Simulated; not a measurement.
`F[SiH2]NC[SiH3]` + `B[SiH2]O` → `B[SiH2]O[SiH2]F` + `NC[SiH3]`  (ligand exchange at the Si–N bond)

Gas-phase electronic energies from the program, PBE0-D4/def2-TZVP geometries. CBS: MP2 limit from def2 TZ/QZ plus the TZ coupled-cluster correction, frozen cores. DFT in def2-TZVPP. Each species was taken in one conformer, which may not be the lowest.

`F[SiH2]NC[SiH3]`:

Cartesian coordinates in Å:
```
F -2.236 -0.528 -1.500
Si -0.789 0.146 -1.665
N -0.300 1.103 -0.353
C 0.129 0.667 0.965
Si 0.914 -1.049 1.086
H 0.153 -0.985 -1.818
H -0.870 1.033 -2.846
H -0.574 2.074 -0.375
H -0.695 0.682 1.693
H 0.889 1.357 1.355
H 2.128 -1.155 0.237
H 1.294 -1.224 2.513
H -0.044 -2.119 0.707
```

`B[SiH2]O`:

```xyz
8

B    -0.684   -0.649    1.008
Si    0.547    0.416   -0.164
O     0.486    0.082   -1.783
H    -1.592   -1.313    0.597
H    -0.548   -0.593    2.196
H     1.969    0.218    0.218
H     0.201    1.849    0.108
H    -0.380   -0.009   -2.181
```

`B[SiH2]O[SiH2]F`:

```xyz
11

B    -1.166   -0.494    1.609
Si    0.125   -1.274    0.290
O     0.633   -0.233   -0.886
Si    0.654    1.312   -1.358
F     1.247    2.220   -0.187
H    -1.570    0.630    1.562
H    -1.566   -1.188    2.498
H    -0.516   -2.436   -0.389
H     1.328   -1.777    1.013
H    -0.717    1.801   -1.626
H     1.548    1.440   -2.526
```

`NC[SiH3]`:

Z-matrix (Å, degrees):
```
C
Si 1 1.883
N 1 1.458 2 110.1
H 1 1.102 2 109.4 3 -127.3
H 1 1.095 2 107.0 3 118.1
H 2 1.489 1 110.0 3 174.3
H 2 1.490 1 109.4 3 55.2
H 2 1.485 1 111.0 3 -64.6
H 3 1.012 1 111.3 2 178.1
H 3 1.012 1 110.9 2 -62.8
```

```tsv
level	ΔE (eV)
r2SCAN-D4	-0.64
PBE	-0.57
HF/def2-TZVPP	-0.87
SCS-MP2/def2-QZVPP	-0.70
```

Task: What does CCSD(T)/CBS give? (Estimate.)

Result: The calculation gave: -0.66 eV. The listed levels differ from it by 0.02, 0.09, -0.21, -0.04 eV.

Largest T1 diagnostic among the species: 0.012.

The D4 term adds +0.04 eV with B3LYP and +0.02 eV with PBE0; it sums over pairs of atoms, weighted by their polarisabilities, and B3LYP, whose exchange is more repulsive, gets the larger term. In def2-TZVPP, CCSD(T) changes the Hartree–Fock value by +0.20 eV (the triples alone add +0.03 eV) and MP2 changes it by +0.21 eV. From PBE to PBE0 (25 % exact exchange), in def2-TZVPP and without D4, ΔE moves by −0.05 eV.

B3LYP here is the variant with VWN-RPA as its local correlation; programs differ in this.

CCSD(T)/CBS has its own doubt, a few kJ/mol and more with outer-core shells, so smaller differences from it don't rank the levels.

Wall times of runs on species here (8 to 13 atoms): PBE0-D4/def2-TZVPP single point (4 runs), 1.9 to 2.9 s each on 2 to 4 threads; r2SCAN-D4/def2-TZVPP single point (4 runs), 3 to 4.6 s each on 2 to 4 threads; MP2/def2-QZVPP single point (4 runs), 10 to 27 s each on 2 to 4 threads; PBE0-D4/def2-TZVP relaxation (4 runs), 18 to 80 s each on 2 to 4 threads; CCSD(T)/def2-TZVPP single point (4 runs), 22 s to 2.5 min each on 2 to 4 threads; PBE0-D4/def2-TZVP vibrational analysis (2 runs), 49 to 81 s each on 2 threads. They ran on Arm Neoverse V2 or Intel Xeon 6975P-C. The hosts were shared, and the program was a development build.
